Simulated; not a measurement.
Input (B2PLYP/def2-TZVPD):

Input:
```yaml
crystal:
  periodic: [false, false, false]
  atoms:
    - {symbol: Tl, position_ang: [-0.00000000, -0.00000000, -0.43926089]}
    - {symbol: Cl, position_ang: [0.00000000, 0.00000000, 2.09294892]}
basis:
  gaussian:
    orbitals: def2-TZVPD
hamiltonian:
  xc: {name: B2PLYP}
magnetization: {spin_polarized: true, initial_magnetization: 2}
correlation: {electrons: outside_noble_gas}
```

End of the output:

```
WARN dft: RAYON_NUM_THREADS=1 ignored (pool sized by the plan → 1); use --threads N
Functional definition: B2PLYP
integrals: 0.07 GiB planned
781 factors; integrals over basis functions are off by at most 1.4e-3 eV
mean field: 0.48 GiB planned
mean field evaluation 1: about -17200.7384 eV, gradient 8.0e0 eV
mean field evaluation 2: about -17200.7589 eV, gradient 8.0e0 eV
mean field evaluation 4: about -17201.2811 eV, gradient 1.0e0 eV
mean field evaluation 8: about -17201.2976 eV, gradient 3.6e-2 eV
mean field evaluation 16: about -17201.2976 eV, gradient 3.2e-4 eV
mean field evaluation 32: about -17201.1357 eV, gradient 1.8e0 eV
mean field -17201.29764643 eV, -632.1360290480 hartree, gradient 6.5e-6 eV, S^2 2.018328; 6 other end points of the search recorded, 0 dependent functions left out
14 core orbitals not correlated, not the lowest: weight in the atoms' cores, before any rotation towards them, 0.957 or more for the frozen orbitals, at most 0.052 for the correlated occupied ones
reference -17201.29778097 eV, -632.1360339922 hartree; 6, 4 occupied and 82, 84 virtual orbitals, 781 factors
second order -6.98846813 eV of doubles, -0.00000000 eV of singles
Total energy: -17203.18466736 eV, -632.2053757882 hartree
```
